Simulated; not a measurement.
Species: the nickel ion Ni4+. Configuration: [Ar] 3d6. Method: scalar-relativistic Kohn-Sham, BLYP, spin-polarised, spherical densities, finite nucleus; open shells are filled with parallel spins first; Fermi nuclear charge, rms radius 3.7757 fm; computed with a radial shooting solver on a logarithmic mesh with Libxc functionals.

Normalised radial functions P(r) = r R(r), r in bohr:

r	2p down	3s up	3d down
0.002865	0.0060	0.0983	0.0000
0.00323	0.0074	0.1094	0.0000
0.003642	0.0093	0.1215	0.0000
0.004107	0.0116	0.1348	0.0000
0.00463	0.0146	0.1493	0.0000
0.005221	0.0182	0.1650	0.0000
0.005839	0.0224	0.1808	0.0000
0.006584	0.0280	0.1989	0.0001
0.007423	0.0349	0.2181	0.0001
0.00837	0.0436	0.2384	0.0001
0.009437	0.0542	0.2596	0.0002
0.01064	0.0674	0.2813	0.0003
0.0119	0.0825	0.3019	0.0004
0.01342	0.1023	0.3237	0.0005
0.01513	0.1264	0.3447	0.0008
0.01706	0.1558	0.3640	0.0011
0.01923	0.1915	0.3809	0.0015
0.02169	0.2346	0.3940	0.0021
0.02445	0.2862	0.4020	0.0029
0.02735	0.3432	0.4035	0.0040
0.03083	0.4149	0.3970	0.0055
0.03477	0.4988	0.3805	0.0076
0.0392	0.5958	0.3521	0.0105
0.0442	0.7067	0.3099	0.0144
0.04983	0.8317	0.2526	0.0196
0.05574	0.9604	0.1847	0.0261
0.06284	1.1098	0.0962	0.0352
0.07085	1.2685	-0.0073	0.0472
0.07989	1.4322	-0.1236	0.0627
0.09007	1.5952	-0.2481	0.0828
0.1016	1.7500	-0.3747	0.1083
0.1136	1.8794	-0.4871	0.1379
0.1281	1.9923	-0.5917	0.1769
0.1444	2.0689	-0.6685	0.2244
0.1628	2.0996	-0.7052	0.2811
0.1836	2.0772	-0.6906	0.3473
0.207	1.9978	-0.6161	0.4229
0.2315	1.8730	-0.4889	0.5011
0.261	1.6906	-0.2926	0.5912
0.2943	1.4689	-0.0434	0.6851
0.3318	1.2235	0.2417	0.7787
0.3741	0.9725	0.5390	0.8671
0.4218	0.7341	0.8204	0.9452
0.4756	0.5236	1.0573	1.0075
0.532	0.3609	1.2163	1.0467
0.5998	0.2264	1.3044	1.0640
0.6763	0.1314	1.3026	1.0538
0.7625	0.0700	1.2187	1.0162
0.8597	0.0339	1.0711	0.9536
0.9694	0.0148	0.8845	0.8701
1.084	0.0061	0.6984	0.7780
1.222	0.0021	0.5083	0.6694
1.378	0.0006	0.3445	0.5567
1.554	0.0002	0.2160	0.4458
1.752	0.0000	0.1244	0.3420
1.976	0.0000	0.0652	0.2500
2.21	0.0000	0.0325	0.1774
2.491	0.0000	0.0138	0.1154
2.809	0.0000	0.0051	0.0695
3.167	0.0000	0.0016	0.0383

2p down: eigenvalue -908.40 eV, 0 radial nodes, <r> = 0.215 bohr, 90 % of the charge inside 0.352 bohr. 3s up: eigenvalue -174.89 eV, 2 radial nodes at r = 0.0703, 0.300 bohr, <r> = 0.727 bohr, 90 % of the charge inside 1.08 bohr. 3d down: eigenvalue -65.444 eV, 0 radial nodes, <r> = 0.856 bohr, 90 % of the charge inside 1.43 bohr.

Run time: the run behind this took 0.2 s on one thread (processor not recorded).
